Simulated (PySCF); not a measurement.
This PySCF input asks for the NMR shieldings of `InChI=1S/C8H9NP/c1-7(2)10-8-3-5-9-6-4-8/h3-6H,1H2,2H3/q-1`; the geometry comes from GFN2-xTB.

```python
import basis_set_exchange as bse
import numpy as np
from pyscf import gto, dft
from pyscf.prop import nmr

atoms = """
C     1.919731   -1.156280    0.624342
C     1.949298    0.078565    0.119845
C     3.114558    0.534659   -0.716347
P     0.748866    1.392297    0.484982
C    -0.812623    0.575861    0.442393
C    -1.117227   -0.673663   -0.142947
C    -2.414460   -1.116245   -0.169049
N    -3.467003   -0.455442    0.321880
C    -3.189024    0.739907    0.852199
C    -1.936367    1.286712    0.929599
H     2.697573   -1.877390    0.400659
H     1.121614   -1.495852    1.263252
H     3.918551   -0.204249   -0.719429
H     2.788824    0.706697   -1.743300
H     3.495946    1.481074   -0.333068
H    -0.332067   -1.270309   -0.586105
H    -2.655578   -2.077720   -0.619417
H    -4.052609    1.277082    1.240293
H    -1.787806    2.263550    1.373085
"""
names = dict.fromkeys(["C", "P", "N", "H"], "pcSseg-1")
basis = {el: gto.basis.parse(bse.get_basis(n, elements=[el], fmt="nwchem")) for el, n in names.items()}
mol = gto.M(atom=atoms, basis=basis, charge=-1, verbose=0)
mf = dft.RKS(mol, xc="PBE0")
mf.grids.level = 2
mf.grids.alignment = dft.numint.BLKSIZE   # the property module wants whole blocks of grid points
mf.conv_tol = 1e-9
mf.kernel()

calc = nmr.RKS(mf)   # GIAO
C = mf.mo_coeff
Co = C[:, mf.mo_occ > 0]
resp = mf.gen_response(singlet=True, hermi=2)
def vind(x):   # induced exchange potential for any number of trial vectors
    d = np.einsum("pi,xij,qj->xpq", C, 2 * x.reshape(-1, C.shape[1], Co.shape[1]), Co, optimize=True)
    return np.einsum("xpq,pi,qj->xij", resp(d - d.transpose(0, 2, 1)), C, Co, optimize=True).ravel()
mo1, _ = nmr.rhf.solve_mo1(calc, with_cphf=vind)
sigma = calc.kernel(mo1)
for i, s in enumerate(sigma):   # ppm
    print("%2d %-2s %9.2f" % (i, mol.atom_pure_symbol(i), np.trace(s) / 3))
```

Task: What does it print?

Result: 
```
 0 C      78.48
 1 C      18.31
 2 C     155.04
 3 P     312.94
 4 C       5.30
 5 C      60.85
 6 C      36.18
 7 N     -29.64
 8 C      36.47
 9 C      60.63
10 H      26.43
11 H      26.21
12 H      30.27
13 H      29.64
14 H      29.85
15 H      23.95
16 H      24.43
17 H      24.36
18 H      25.17
```

These numbers come from an equivalent density-fitted implementation of the same equations, which agrees with the script to about 0.01 ppm for H and up to a few tenths of a ppm for heavy atoms, so last digits may differ.

Task: Turn these shieldings into chemical shifts. Scale: $^{13}$C (σref 186.93) and $^{1}$H (σref 31.72) against TMS; $^{31}$P (σref 318.38) vs H3PO4; $^{15}$N (σref 267.73) against NH3 (reference shieldings calculated alike).

Result: Averaging equivalent atoms: C 4: 181.6; C 1: 168.6; C 6/8: 150.6; C 5/9: 126.2; C 0: 108.4; C 2: 31.9; P 3: 5.4; N 7: 297.4; H 16/17: 7.32; H 15/18: 7.16; H 11: 5.51; H 10: 5.28; H 12/13/14: 1.80 ppm. Experimental scales use liquid or dissolved standards, which lie at an offset from isolated NH3 (liquid NH3: subtract about 20 ppm) and H3PO4. Unscaled 15N shifts of sp2 nitrogen come out 20 to 40 ppm too high even then.

Size and cost of the density-fitted run: 222 basis functions, 62 s wall time on 1 thread of an Arm Neoverse V1, shared host; peak memory 1 GiB.
